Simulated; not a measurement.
Values are calculated unless marked as measured or tabulated.
All-electron atom: neutral bohrium in [Rn] 5f14 6d5 7s2.

Code: a radial shooting solver on a logarithmic mesh with Libxc functionals. Model: scalar-relativistic Kohn-Sham, PBE, spin-unpolarised, spherical densities, finite nucleus; Fermi nuclear charge, rms radius 5.97 fm (estimated from 0.836 A^(1/3) + 0.57 fm); hard spherical wall at 20 bohr.

Energy parts (eV):
| part | energy |
|---|---|
| total | -1128723.02 |
| kinetic | 1439555.44 |
| electron-nucleus | -2959520.39 |
| Hartree | 408253.71 |
| exchange-correlation | -17011.79 |

Orbitals (lengths in bohr, moments of r in powers of bohr):
| orbital | occ. | eigenvalue (eV) | <r^4> |
|---|---|---|---|
| 1s | 2 | -169864.1 | 8.308e-08 |
| 2s | 2 | -33816.77 | 0.00001044 |
| 2p | 6 | -26210.76 | 0.00001160 |
| 3s | 2 | -8939.903 | 0.0003689 |
| 3p | 6 | -6895.196 | 0.0005119 |
| 3d | 10 | -5528.359 | 0.0004075 |
| 4s | 2 | -2480.421 | 0.006968 |
| 4p | 6 | -1817.284 | 0.01076 |
| 4d | 10 | -1296.466 | 0.01311 |
| 4f | 14 | -794.4388 | 0.01239 |
| 5s | 2 | -607.8325 | 0.1056 |
| 5p | 6 | -390.5401 | 0.1872 |
| 5d | 10 | -205.6378 | 0.3374 |
| 5f | 14 | -36.2293 | 1.206 |
| 6s | 2 | -97.4878 | 2.167 |
| 6p | 6 | -43.7444 | 5.912 |
| 6d | 5 | -4.4257 | 69.96 |
| 7s | 2 | -7.2800 | 142.5 |
| 7p | 0 | -1.1398 | 1593 |

The highest occupied level is 6d at -4.426 eV. Summed over all electrons, <r^2> = 84.72 bohr^2, which gives a Langevin (diamagnetic) susceptibility term of -67.1 x 10^-6 cm^3/mol. The electron density at the nucleus is 2.567e+07 e/bohr^3 (large components only).

Timing: the run behind this took 0.21 s on one thread (processor not recorded).
